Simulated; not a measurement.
A set of 12 reactions (ligand exchange), with CCSD(T)/CBS values in kJ/mol:

| reaction | ΔE |
| --- | --- |
| `B[CH2][Ga]([CH3])[F]` + `O[SiH3]` → `BO[SiH3]` + `[CH3][Ga]([CH3])[F]` | -102.7 |
| `C[SiH2][Al]([F])[SiH3]` + `[NH2][Mg][OH]` → `[NH2][Mg][O][SiH3]` + `C[SiH2][AlH][F]` | -117.0 |
| `C[CH2][Ga]([F])[F]` + `O[SiH3]` → `[F][Ga]([F])[O][SiH3]` + `CC` | -55.7 |
| `C[SiH2]C=C(F)F` + `C=N` → `C=N[SiH2]C` + `C=C(F)F` | -28.1 |
| `B[CH2][Ga]([CH3])[F]` + `CBS` → `BSBC` + `[CH3][Ga]([CH3])[F]` | -36.6 |
| `C[CH2][Mg][CH3]` + `O[SiH3]` → `[CH3][Mg][O][SiH3]` + `CC` | -201.6 |
| `C[O][AlH][CH2]Cl` + NH₃ → `C[O][AlH][NH2]` + `CCl` | -90.3 |
| `CO[SiH](O)Cl` + HCl → `O[SiH](Cl)Cl` + CH₃OH | 14.2 |
| `[CH3][SnH2][B](N)F` + H₂S → `NB(F)S` + `[CH3][SnH3]` | -60.5 |
| `FC[SiH]([SiH3])S` + `BO[SiH2]S` → `BO[SiH2]S[SiH3]` + `FC[SiH2]S` | -63.9 |
| `[CH3][Al]([CH3])[O]B(O)O` + `O[SiH3]` → `OB(O)O[SiH3]` + `[CH3][Al]([CH3])[OH]` | 2.7 |
| `CN(C)N[SiH3]` + `[NH2][Ge][OH]` → `[NH2][Ge][O][SiH3]` + `CN(C)N` | -75.6 |

Gas-phase electronic energies from the program, PBE0-D4/def2-TZVP geometries. CBS: MP2 limit from def2 TZ/QZ plus the TZ coupled-cluster correction, frozen cores. This one scheme is used for every species. Functionals use def2-TZVPP. Elements past krypton have def2 core potentials. For Ga, Ge, Mg, Sn outer-core shells are correlated without core-valence functions, which leaves a few kJ/mol of doubt a bond. Scalar relativity is left out up to krypton. Each species was taken in one conformer, which may not be the lowest. Close contacts that the SMILES don't draw, and that count in the energies: Cl···Al 2.55 Å in `C[O][AlH][CH2]Cl`.

Q: Give the mean, mean absolute and largest difference (level minus CCSD(T)/CBS, kJ/mol) for: PBE-D4, r2SCAN-D4, PBE0-D4, ωB97X-V, PBE, r2SCAN, HF/def2-TZVPP, SCS-MP2/def2-TZVPP, CCSD(T)/def2-TZVPP, MP2/def2-QZVPP, SCS-MP2/def2-QZVPP, HF/CBS(def2), MP2/CBS(def2), CCSD/CBS(def2). (An estimate is asked.)

A: The calculation gave: 
```
             level   mean  mean absolute  largest
            PBE-D4    7.0            9.1     30.0
         r2SCAN-D4    0.0            3.1    -11.5
           PBE0-D4    3.8            6.2     20.5
           ωB97X-V   -0.7            2.5     -7.7
               PBE    5.9            8.5     28.6
            r2SCAN   -0.5            3.0    -12.1
     HF/def2-TZVPP  -13.0           14.0    -30.0
SCS-MP2/def2-TZVPP   -4.7            5.2    -16.4
CCSD(T)/def2-TZVPP   -0.3            2.7    -11.1
    MP2/def2-QZVPP   -3.1            3.3     -8.5
SCS-MP2/def2-QZVPP   -5.0            5.1    -13.4
      HF/CBS(def2)  -14.0           15.2    -32.5
     MP2/CBS(def2)   -2.7            3.0     -9.6
    CCSD/CBS(def2)   -1.5            1.7     -4.1
```

The largest T1 diagnostic in the set is 0.014, for `[NH2][Ge][OH]` (customary mark 0.02).

CCSD(T)/CBS is a level of theory with its own doubt, and the functionals carry their triple-zeta basis error, so these figures describe this set and don't rank the functionals.

Wall-clock times of runs on species here (2 to 15 atoms): PBE-D4/def2-TZVPP single point (42 runs), 0.2 to 7 s each on 2 to 4 threads, plus one NVIDIA H100 GPU for one of the runs; r2SCAN-D4/def2-TZVPP single point (42 runs), 0.45 to 13 s each on 2 to 4 threads, plus one NVIDIA H100 GPU for one of the runs; wB97X-V/def2-TZVPP single point (42 runs), 0.45 to 21 s each on 2 to 4 threads, plus one NVIDIA H100 GPU for one of the runs; PBE0-D4/def2-TZVP relaxation (42 runs), 0.6 s to 2.2 min each on 2 to 4 threads, plus one NVIDIA H100 GPU for 3 of the runs; CCSD(T)/def2-QZVPP single point (11 runs), 0.95 s to 4.8 min each on 2 threads, plus one NVIDIA H100 GPU for 4 of the runs; PBE0-D4/def2-TZVP vibrational analysis (30 runs), 1.5 s to 4.7 min each on 2 to 4 threads. They ran on various AMD EPYC, Arm Neoverse and Intel Xeon processors (where recorded). Some hosts and some GPUs were shared with other jobs. The program was a development build.
